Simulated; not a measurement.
All-electron atom: neutral nobelium in [Rn] 5f14 7s2. All-electron calculation, scalar-relativistic Kohn-Sham, LDA (Slater exchange, Perdew-Wang correlation), spin-unpolarised, spherical densities, finite nucleus; Fermi nuclear charge, rms radius 5.9 fm (estimated from 0.836 A^(1/3) + 0.57 fm). Program: a radial shooting solver on a logarithmic mesh with Libxc functionals.

Radial electron density D(r) = 4 pi r^2 rho(r):

r (bohr),D(r) (e/bohr)
0.0005778,20.06
0.0007958,29.66
0.001096,42.96
0.001521,61.14
0.002095,83.31
0.002885,108.4
0.003973,132.5
0.005471,149.3
0.007535,152.4
0.01046,141.6
0.0144,132.0
0.01984,146.8
0.02732,186.6
0.03762,206.7
0.05181,178.1
0.07135,168.2
0.09904,202.4
0.1364,167.2
0.1878,133.4
0.2587,151.9
0.3562,90.98
0.4906,55.44
0.681,50.92
0.9378,30.40
1.291,16.29
1.779,6.885
2.449,2.186
3.373,0.8755
4.682,0.3657
6.448,0.08404
8.88,0.007451
12.23,0.0001967

D(r) has 5 maxima, at r = 0.00685, 0.0361, 0.103, 0.247, 0.562 bohr, and minima at 0.0145, 0.0643, 0.179, 0.502 bohr, inside which lie 1.80, 10.71, 30.33, 63.52 electrons.

The calculation behind this took 0.16 s (wall time) on one thread (processor not recorded).
